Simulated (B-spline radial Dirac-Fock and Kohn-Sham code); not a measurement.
Relativistic shifts of the levels of Es⁷⁺

System: the Es⁷⁺ ion in the configuration [Rn] 5f6.

Both columns are ΔSCF binding energies of the configuration average from a radial atomic solver: non-relativistic Hartree-Fock with a point nucleus, and Dirac-Fock with a finite nucleus and the Coulomb interaction alone, averaged over the two j levels with weights 2j+1.

```csv
shell,Hartree-Fock (eV),Dirac-Fock (eV),shift (eV),shift (%)
1s,117753.4,139469.3,+21715.91,+18.44
2s,20974.7,27053.5,+6078.76,+28.98
2p,20319.9,22429.3,+2109.34,+10.38
3s,5561.9,7143.5,+1581.65,+28.44
3p,5237.5,5846.5,+609.02,+11.63
3d,4637.6,4603.6,-34.01,-0.73
4s,1577.9,2020.5,+442.60,+28.05
4p,1423.0,1586.3,+163.30,+11.48
4d,1135.1,1120.3,-14.76,-1.30
4f,732.2,677.8,-54.40,-7.43
5s,448.0,562.3,+114.25,+25.50
5p,382.3,418.7,+36.34,+9.51
5d,263.9,255.1,-8.83,-3.34
5f,126.7,113.6,-13.07,-10.32
6s,140.3,166.4,+26.07,+18.58
6p,115.9,122.7,+6.80,+5.87
```

Relativity binds 1s, 2s, 2p, 3s, 3p, 4s, 4p, 5s, 5p, 6s, 6p more strongly, among those listed most of all 2s in relative terms, and 3d, 4d, 4f, 5d, 5f more weakly, because the contracted s and p shells screen the nucleus better.

Values without a named source are computed, but for edge energies of neutral atoms, which are taken from tables.
